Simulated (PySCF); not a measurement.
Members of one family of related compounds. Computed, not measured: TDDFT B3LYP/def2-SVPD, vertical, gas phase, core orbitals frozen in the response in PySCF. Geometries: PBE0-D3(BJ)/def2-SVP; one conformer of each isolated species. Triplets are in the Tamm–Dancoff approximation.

Question: Rank by computed HOMO energy, lowest first.
A. `NC[SiH]1C[SiH2]C1`
B. `FC(F)[SiH]1C[SiH2]C1`
C. `N([SiH]1C[SiH2]C1)C=O`
D. `[SiH3]N[SiH]1C[SiH2]C1`
E. `CC(=O)N[SiH]1C[SiH2]C1`

Answer: B (-7.63 eV), C (-7.46 eV), E (-7.31 eV), D (-6.99 eV), A (-6.68 eV).

| SMILES | HOMO (eV) | f (S1) | gap (eV) | S1 (eV) | T1 (eV) | α (au) | S1 mainly |
| --- | --- | --- | --- | --- | --- | --- | --- |
| FC(F)[SiH]1C[SiH2]C1 | -7.63 | 0.000 | 7.27 | 6.19 | 6.00 | 88.6 | H→L (99%) |
| O=CN[SiH]1C[SiH2]C1 | -7.46 | 0.001 | 7.09 | 5.46 | 4.97 | 97.6 | H→L (54%) |
| CC(=O)N[SiH]1C[SiH2]C1 | -7.31 | 0.001 | 7.10 | 5.50 | 5.04 | 109.8 | H→L (63%) |
| [SiH3]N[SiH]1C[SiH2]C1 | -6.99 | 0.007 | 6.74 | 5.72 | 5.48 | 109.2 | H→L (98%) |
| NC[SiH]1C[SiH2]C1 | -6.68 | 0.009 | 6.72 | 5.77 | 5.56 | 97.0 | H→L (86%) |

H and L stand for HOMO and LUMO.

- `FC(F)[SiH]1C[SiH2]C1`: Löwdin shares by element: HOMO carbon 35% or more, silicon 29% (atoms not listed hold the other 36%); LUMO silicon 35%, carbon 21% or more (atoms not listed hold the other 43%).
- `O=CN[SiH]1C[SiH2]C1`: Löwdin shares by element: HOMO oxygen 38%, carbon 22% or more, nitrogen 10% (atoms not listed hold the other 30%); LUMO carbon 29% or more, oxygen 21%, nitrogen 12%, silicon 8% or more (atoms not listed hold the other 30%).
- `CC(=O)N[SiH]1C[SiH2]C1`: Löwdin shares by element: HOMO oxygen 49%, carbon 18% or more, nitrogen 9% (atoms not listed hold the other 24%); LUMO carbon 24% or more, oxygen 20%, nitrogen 8%, silicon 8% or more (atoms not listed hold the other 40%).
- `[SiH3]N[SiH]1C[SiH2]C1`: Löwdin shares by element: HOMO nitrogen 41%, carbon 18% or more, silicon 17% or more (atoms not listed hold the other 24%); LUMO silicon 32% or more, hydrogen 12% or more, nitrogen 9% (atoms not listed hold the other 47%).
- `NC[SiH]1C[SiH2]C1`: Löwdin shares by element: HOMO nitrogen 47%, carbon 17% or more, hydrogen 7% or more, silicon 6% or more (atoms not listed hold the other 24%); LUMO silicon 28%, carbon 12% or more, hydrogen 7% or more (atoms not listed hold the other 53%).

Timing: 5 timed runs behind this (TDDFT B3LYP/def2-SVPD; inputs of 15 to 19 atoms) took 4.2 to 7.8 min of wall time each (median 5.2 min), on one thread of Arm Neoverse N1 or Arm Neoverse V1. The hosts were shared with other jobs, which can slow a run.
